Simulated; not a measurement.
CH2GeN2, SMILES `N#[C][Ge][NH2]` (excited triplet) (charge 0, multiplicity 3). This triplet is an excited state, 2.24 eV above the relaxed singlet at the level frozen-core CCSD(T)/cc-pVTZ.

Cartesian coordinates (Å):
```xyz
6

N      2.8929    -0.3413     0.3262
C      1.8343     0.0926     0.1495
Ge     0.1622     0.9452    -0.1475
N     -1.2432    -0.2521    -0.1913
H     -1.9232    -0.1345     0.5502
H     -1.7229    -0.3098    -1.0816
```
Charge 0, spin multiplicity 3.

**Question.** Give the natural occupations of the active orbitals, the CASSCF energy and the corrected energy for SC-NEVPT2@CASSCF(6e,6o)/cc-pVTZ // PBE0-D3(BJ)/def2-TZVP run with an electronic-structure code.

**Answer.** 
* **natural occupations**: 1.94, 1.93, 1.00, 1.00, 0.07, 0.06
* **CASSCF energy**: -2223.4145 Ha
* **corrected energy**: -2224.0216 Ha
